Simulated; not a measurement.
Reactions of `C[SiH]1[SiH2]S1`.

Program: an electronic-structure code. Geometries: PBE0-D4/def2-TZVP. ΔE: electronic, gas phase. CCSD(T)/CBS is the MP2 limit (def2-TZVPP, def2-QZVPP) plus CCSD(T) − MP2 in def2-TZVPP, frozen cores. This one scheme is used for every species. DFT in def2-TZVPP. For Ga outer-core shells are correlated without core-valence functions, which leaves a few kJ/mol of doubt a bond. Scalar relativity is left out up to krypton. Each species was taken in one conformer, which may not be the lowest.

```
                                                                                     reaction  ωB97X-V (kJ/mol)  CCSD/CBS(def2) (kJ/mol)  r2SCAN-D4 (kJ/mol)  CCSD(T)/CBS(def2) (kJ/mol)
                                    `C[SiH]1[SiH2]S1` + `CCOBO` → `O[SiH]1[SiH2]S1` + `CBOCC`                37                       36                  38                          36
          `C[SiH]1[SiH2]S1` + `[NH2][AlH][GaH2]` → `[NH2][AlH][SiH]1[SiH2]S1` + `[CH3][GaH2]`                 7                        7                   5                           4
        `C[SiH]1[SiH2]S1` + `N[Si](N)([SiH3])Cl` → `C[Si@@H]1S[Si@@H]1N` + `N[SiH]([SiH3])Cl`                14                       14                  16                          15
                     `C[SiH]1[SiH2]S1` + `CN[SiH](N)F` → `CN(C)[SiH](N)F` + `[SiH2]1[SiH2]S1`                71                       75                  76                          75
                    `C[SiH]1[SiH2]S1` + `NC[SiH](Cl)Cl` → `Cl[SiH]1[SiH2]S1` + `C[SiH](Cl)CN`                 6                        5                   8                           5
`C[SiH]1[SiH2]S1` + `[OH][Al]([OH])[O][SiH3]` → `C[O][Al]([OH])[O][SiH3]` + `[SiH2]1[SiH2]S1`               102                      108                 109                         110
                         `C[SiH]1[SiH2]S1` + `B[SiH2]OBF` → `C[Si]1(F)[SiH2]S1` + `BO[SiH2]B`                25                       23                  27                          23
                           `C[SiH]1[SiH2]S1` + `CC(O)(F)F` → `[SiH2]1[SiH2]S1` + `COC(C)(F)F`               101                      106                 107                         106
```

Largest T1 diagnostic: 0.014, for `[NH2][AlH][SiH]1[SiH2]S1`.

Wall-clock times of runs on species here (7 to 15 atoms): PBE0-D4/def2-TZVPP single point (23 runs), 1.4 to 7.5 s each on 2 to 4 threads, plus one NVIDIA H100 GPU for 2 of the runs; wB97X-V/def2-TZVPP single point (23 runs), 3 to 20 s each on 2 to 4 threads, plus one NVIDIA H100 GPU for 2 of the runs; PBE0-D4/def2-TZVP relaxation (23 runs), 6 to 60 s each on 2 to 4 threads, plus one NVIDIA H100 GPU for 3 of the runs; CCSD(T)/def2-TZVPP single point (23 runs), 3.6 s to 8 min each on 2 to 4 threads, plus one NVIDIA H100 GPU for 3 of the runs. They ran on various AMD EPYC, Arm Neoverse and Intel Xeon processors (where recorded). Some hosts and some GPUs were shared, so the times are rough. The program was a development build.
